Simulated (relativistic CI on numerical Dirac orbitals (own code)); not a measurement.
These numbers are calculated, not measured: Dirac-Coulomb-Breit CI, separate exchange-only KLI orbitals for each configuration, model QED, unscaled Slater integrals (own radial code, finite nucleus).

Configurations in the expansion (outside the closed core [Ne]): 3s², 3s3p, 3p², 3s3d, 3d², 3p3d, 3p4s, 3s4s, 3d4s, 3s4p, 3s4d, 3s4f, 3s5s, 3s5p, 4s², 3s5d, 3s5f, 3s5g, 3s6s, 3s6p, 3s6d. Levels of other configurations are missing.

At this charge energies of transitions that change n are usually good to better than 1 %, and those within a shell (Δn = 0) to a few per cent.

Outline of the computed level scheme of Db XCIV. Lowest level of each configuration: 3s² ¹S0 at 0.00 eV; 3s3p ³P°0 at 252.59 eV; 3p² ³P0 at 596.42 eV; 3s3d ³D1 at 2715.00 eV; 3p3d ³F°2 at 2982.54 eV; 3d² ³F2 at 5453.05 eV; 3s4s ³S1 at 7858.61 eV; 3s4p ³P°0 at 7987.84 eV; 3p4s ³P°0 at 8154.92 eV.

Some strong electric-dipole decays among the lowest 43 levels: 3s4s ¹S0 → 3s3p ¹P°1 (3.4e+14 s⁻¹); 3p4s ³P°0 → 3p² ³P1 (3.3e+14 s⁻¹); 3s4s ³S1 → 3s3p ³P°2 (2.9e+14 s⁻¹); 3s4p ³P°1 → 3s² ¹S0 (2.5e+14 s⁻¹); 3p4s ³P°1 → 3p² ¹D2 (1.7e+14 s⁻¹); 3p² ¹S0 → 3s3p ¹P°1 (1.3e+14 s⁻¹); 3s3d ³D2 → 3s3p ³P°1 (1.1e+14 s⁻¹); 3p3d ³F°3 → 3s3d ³D2 (1.1e+14 s⁻¹).

LS names give the leading component of a level, which can be under half, so a name can repeat, a term be missing and a line seem to break the LS rules.

Time and hardware: the run behind this needed 0.9 s on one thread (processor not recorded).
